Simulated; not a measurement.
Results of a calculation; reference values are marked as such.
All-electron atom: Ra2+ in [Rn]. Level of theory: Dirac Kohn-Sham, PBE, spin-unpolarised, spherical densities, finite nucleus; Fermi nuclear charge, rms radius 5.7211 fm (a radial shooting solver on a logarithmic mesh with Libxc functionals).

Radial electron density D(r) = 4 pi r^2 rho(r):

```
   r/bohr * D(r) (the largest magnitude, 166, reaches the edge; | marks zero)
 0.001885 |             *
 0.002534 |                  *
 0.003406 |                         *
 0.004617 |                                *
 0.006207 |                                       *
 0.008345 |                                           *
  0.01122 |                                           *
  0.01521 |                                        *
  0.02044 |                                      *
  0.02749 |                                           *
  0.03695 |                                                    *
  0.05008 |                                                      *
  0.06733 |                                              *
  0.09053 |                                             *
   0.1217 |                                                     *
    0.165 |                                           *
   0.2218 |                               *
   0.2982 |                                    *
   0.4009 |                             *
    0.539 |              *
   0.7305 |          *
   0.9821 |      *
     1.32 |   *
    1.775 | *
    2.406 |*
    3.235 *
    4.349 *
    5.847 *
```

D(r) has 4 maxima, at r = 0.00956, 0.0448, 0.125, 0.313 bohr, and minima at 0.0193, 0.0797, 0.224 bohr, inside which lie 2.06, 11.00, 30.11 electrons.

The calculation behind this took 0.13 s of wall time on one thread (processor not recorded).
